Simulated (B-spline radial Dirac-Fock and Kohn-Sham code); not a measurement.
# Ionisation of each subshell: No⁷⁶⁺

System: nobelium as No⁷⁶⁺, configuration 1s2 2s2 2p6 3s2 3p6 3d8; nuclear rms radius 5.8989 fm (A = 259).

Input of the calculation (task.json; shells as n, l, electrons):

```json
{"items": [{
  "Z": 102,
  "q": 76,
  "cfg": [[1, 0, 2], [2, 0, 2], [2, 1, 6], [3, 0, 2], [3, 1, 6], [3, 2, 8]],
  "A": 259,
  "rrms": 5.8989,
  "do": ["binding"]
}]}
```

Run with: `python xray_run.py task.json out`

Model: relaxed Dirac-Fock hole states (ΔSCF) with Breit and QED corrections and a finite nucleus. Program: an atomic code on a B-spline grid. Correlation energy is missing from these numbers. Energies are counted from the vacuum level.

All terms are in eV, carry their sign (relaxation lowers the binding energy) and add up to the binding energy; ⟨r⟩ is the mean radius of the orbital in the initial state.

```tsv
subshell	−ε (Koopmans)	relaxation	Breit	QED	binding energy	⟨r⟩ (bohr)
K	156234.8	-60.11	-688.79	-372.87	155113.1	0.012
L1	35148.3	-19.56	-92.00	-67.03	34969.7	0.048
L2	34223.0	-24.93	-151.62	-9.55	34036.9	0.038
L3	27678.4	-18.20	-73.29	-10.00	27576.9	0.049
M1	13025.3	-3.00	-21.90	-16.71	12983.7	0.122
M2	12622.5	-3.85	-35.36	-3.13	12580.1	0.114
M3	10962.2	-2.54	-16.71	-3.27	10939.7	0.132
M4,5	10211.6	-3.52	-12.49	0.19	10195.8	0.118
```

For the deepest level, K (1s), the Breit terms make up -0.444 % of the binding energy, QED -0.240 % and orbital relaxation -0.039 %.

Spin-orbit splittings: 2p 6460.0 eV, 3p 1640.5 eV.

Going to the tabulated ground configuration of the next ion removes an electron from M4,5 (3d), computed at 10195.8 eV. NIST lists 10060 ± 110 eV as the ionisation energy of this species (theoretical), -135.79 eV from the computed value. Where a p, d or f shell is open in either ion the computed value averages over both j values and all terms, while the table refers to the lowest levels; that difference holds spin-orbit splitting (largest in heavy or highly charged ions), term energies where several electrons share open shells, and correlation, and it can reach 10 % or more.
